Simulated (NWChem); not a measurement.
|  | SMILES | formula | geometry optimised at |
|---|---|---|---|
| A | [SH][Be][SeH] | BeH2SeS | PBE0/def2-SVP |
| B | [OH][TiH]([OH])[OH] | TiH4O3 | PBE0/def2-SVP |
| C | S[Se][SeH] | H2Se2S | PBE0/def2-SVP |
| D | [OH][GeH]([OH])[OH] | GeH4O3 | PBE0/def2-SVP |

**Question.** Rank by lowest singlet excitation energy, lowest first, as NWChem gives it at PBE/def2-SVPD, TDA. Flexible species stand in one conformer each, which need not be the lowest.

**Answer.** C (3.60 eV), B (4.33 eV), A (4.78 eV), D (6.52 eV)
